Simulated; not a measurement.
All-electron atom: Np53+ in [Kr] 4d4. Method: Dirac Kohn-Sham, BLYP, spin-unpolarised, spherical densities, finite nucleus; open shells fill j = l - 1/2 first; Fermi nuclear charge, rms radius 5.7436 fm; computed with a radial shooting solver on a logarithmic mesh with Libxc functionals.

Unscreened Slater integrals over Kohn-Sham orbitals (cm^-1). Large and small components are both included. Empty in this configuration: 4d5/2.

F0(4d3/2,4d3/2): 659250
F2(4d3/2,4d3/2): 332620
F0(4d3/2,4p3/2): 643080
F2(4d3/2,4p3/2): 324320
G1(4d3/2,4p3/2): 388800
G3(4d3/2,4p3/2): 251970
F0(4d3/2,4p1/2): 672930
G1(4d3/2,4p1/2): 429830
F0(4d3/2,4s1/2): 667050
G2(4d3/2,4s1/2): 327470
F0(4d3/2,4d5/2): 651200
F2(4d3/2,4d5/2): 328980
G2(4d3/2,4d5/2): 325920
G4(4d3/2,4d5/2): 222380
F0(4p3/2,4p3/2): 630730
F2(4p3/2,4p3/2): 325270
F0(4p3/2,4p1/2): 657410
G2(4p3/2,4p1/2): 319480
F0(4p3/2,4s1/2): 652210
G1(4p3/2,4s1/2): 426790
F0(4p3/2,4d5/2): 635880
F2(4p3/2,4d5/2): 322510
G1(4p3/2,4d5/2): 394020
G3(4p3/2,4d5/2): 254280
F0(4p1/2,4p1/2): 690030
F0(4p1/2,4s1/2): 683290
G1(4p1/2,4s1/2): 450880
F0(4p1/2,4d5/2): 664260
G3(4p1/2,4d5/2): 267130
F0(4s1/2,4s1/2): 677460
F0(4s1/2,4d5/2): 658770
G2(4s1/2,4d5/2): 324930
F0(4d5/2,4d5/2): 643580
F2(4d5/2,4d5/2): 326110
F4(4d5/2,4d5/2): 222380

Time and hardware: the run behind this needed 0.11 s on one thread (processor not recorded).
